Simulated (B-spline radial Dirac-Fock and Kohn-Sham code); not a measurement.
Auger decay of the L3 hole in Bk⁵⁺

System: the Bk⁵⁺ ion in the configuration [Rn] 5f6.

The computed values come from a radial B-spline solver: independent-particle rates on relativistic LDA orbitals of the hole state (multipoles up to L = 3, Coulomb Auger matrix elements, transition energies from Dirac-Fock). Kinetic energies are configuration averages from the vacuum level; the two-hole energies are estimated from single-hole states.

```
transition  kinetic energy (eV)  width (meV)  share (%)
   L3-M1M3               7733.7          152        3.1
   L3-M2M3               8126.2          262        5.4
   L3-M2M5               8971.6         88.1        1.8
   L3-M3M3               9293.7          283        5.8
   L3-M3M4               9916.4          323        6.6
   L3-M3M5              10149.6          399        8.2
   L3-M4M5              10760.5          858       17.6
   L3-M5M5              10990.6          529       10.9
   L3-M3N2              12747.2         64.1        1.3
   L3-M3N3              13068.3          121        2.5
   L3-M3N4              13360.6         76.1        1.6
   L3-M3N5              13419.0         92.4        1.9
   L3-M5N3              13922.1         71.9        1.5
   L3-M4N5              14047.2          141        2.9
   L3-M5N4              14215.0          172        3.5
   L3-M5N5              14274.5          201        4.1
```

The listed channels hold 79 % of the non-radiative rate. Summed by principal shells, of 4.88 eV in all: LMM 62.2 %, LMN 27.6 %, LMO 5.6 %, LNN 2.8 %, LNO 1.2 %, LMP 0.5 %.
